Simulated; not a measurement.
**What each rung costs, and what it gives**

The pair of Cl⁻ (SMILES [Cl-], atom 1) and C$_{2}$H$_{6}$O (SMILES COC, atoms 2–10), both closed shells, in one local arrangement (a lower one may exist), relaxed at PBE0-D4/def2-TZVPD:

| atom | x (Å) | y (Å) | z (Å) |
| --- | --- | --- | --- |
| Cl1 | -0.1141 | -0.0392 | -3.1191 |
| C2 | 1.0836 | 0.4528 | 0.3325 |
| O3 | 0.2707 | -0.5042 | 0.9708 |
| C4 | -1.0266 | -0.5076 | 0.4224 |
| H5 | 1.0520 | 0.3404 | -0.7596 |
| H6 | 2.1028 | 0.3121 | 0.7017 |
| H7 | 0.7570 | 1.4756 | 0.5834 |
| H8 | -0.9984 | -0.5930 | -0.6722 |
| H9 | -1.5617 | -1.3556 | 0.8580 |
| H10 | -1.5653 | 0.4187 | 0.6822 |

Interaction energies are counterpoise-corrected; the time is that of the whole pair.

Computed with an electronic-structure code (basis: as named in each row); correlated methods freeze the cores. B3LYP uses VWN-RPA correlation. Extrapolation: Hartree–Fock as exp(−7.88 √X), correlation as X^−2.97.

Times are rough, for one single point on 4 threads of a shared host (AMD EPYC 7R43).

The estimate by CCSD(T) at an estimated basis limit (MP2 extrapolated from triple and quadruple zeta, plus CCSD(T) − MP2 in triple zeta) is -8.34 kcal/mol.

```
   method        basis  time (s)  interaction energy (kcal/mol)  method less estimate
       HF       STO-3G   under 1                          -4.79                  3.56
   PBE-D4       STO-3G   under 1                          -8.91                 -0.56
    SPW92     def2-SVP   under 1                         -13.06                 -4.71
 B3LYP-D4        6-31G   under 1                          -9.67                 -1.33
   PBE-D4     def2-SVP   under 1                         -10.62                 -2.27
  PBE0-D4     def2-SVP         1                         -10.38                 -2.04
  wB97M-V     def2-SVP         4                          -9.42                 -1.08
   PBE-D4  def2-TZVPPD         4                          -8.93                 -0.59
revPBE-D4  def2-TZVPPD         4                          -8.95                 -0.61
  BLYP-D4  def2-TZVPPD         4                          -8.38                 -0.03
  CCSD(T)     def2-SVP         5                          -6.76                  1.58
  PBE0-D4  def2-TZVPPD         5                          -8.78                 -0.43
 B3LYP-D4  def2-TZVPPD         5                          -8.49                 -0.14
 HSE06-D4  def2-TZVPPD         6                          -8.75                 -0.41
r2SCAN-D4  def2-TZVPPD         6                          -8.29                  0.06
   B2PLYP  def2-TZVPPD        11                          -7.02                  1.33
   B97M-V  def2-TZVPPD        12                          -8.12                  0.23
  wB97X-V  def2-TZVPPD        12                          -8.19                  0.16
  wB97M-V  def2-TZVPPD        12                          -8.24                  0.11
      MP2  def2-QZVPPD        37                          -8.15                  0.20
  CCSD(T)  def2-TZVPPD       220                          -7.65                  0.70
```

No T1 diagnostic of these runs exceeds 0.011.
